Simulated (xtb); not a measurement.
CH3S, charge -1, singlet, at a GFN2-xTB geometry; GFN2-xTB in xtb.

This input is right and runs as meant.

Input for xtb:
```
$ xtb mol.xyz --gfn 2 --chrg -1 --uhf 0 --json

# file mol.xyz
5

C     -0.03158867     1.10849493     0.00618882
S      0.01982142    -0.69556393    -0.00388339
H     -1.06837494     1.46368151    -0.03291479
H      0.43481506     1.50121040     0.91770101
H      0.50594923     1.51316136    -0.85978488
```

It converges to -7.10326 Eh.

Edit:
```diff
-$ xtb mol.xyz --gfn 2 --chrg -1 --uhf 0 --json
+$ xtb mol.xyz --gfn 2 --chrg -1 --uhf 0 --alpb benzeen --json
```

Question: What happens when this is run?

Answer: The solvent name is misspelt. The program stops before any SCF cycle: `-1- solv_model_loadInternalParam: solvent: 'benzeen' is not parametrized`.

Edit:
```diff
 # file mol.xyz
-5
+6
+S     0.01982142   -0.69556393   -0.00388339
```

Question: What does the program do after this edit?

Answer: The line of atom 2 was pasted twice. The program stops before any SCF cycle: `-1- Found *very* short distance of  0.000E+00 for S2-S3`.

Edit:
```diff
-$ xtb mol.xyz --gfn 2 --chrg -1 --uhf 0 --json
+$ xtb mol.xyz --gfn 2 --chrg 0 --uhf 0 --json
```

Question: What happens when this is run?

Answer: The charge was typed as 0. The run ends without an error, but with the wrong result: -6.86598 Eh against -7.10326 Eh for the correct input (148.9 kcal/mol). Signs: gap 5.48 eV in place of 4.31 eV; gradient norm 0.016 Eh/bohr in place of 0.000 Eh/bohr.

Edit:
```diff
-H      0.43481506     1.50121040     0.91770101
+H     0.03837189    1.16740225    0.14291565
```

Question: Predict the outcome of the edited job.

Answer: Atom 4 was placed far too close to atom 1. The run ends without an error, but with the wrong result: 4.22517 Eh against -7.10326 Eh for the correct input (11.33 Eh). Signs: gap 4.04 eV in place of 4.31 eV; gradient norm 73.658 Eh/bohr in place of 0.000 Eh/bohr.
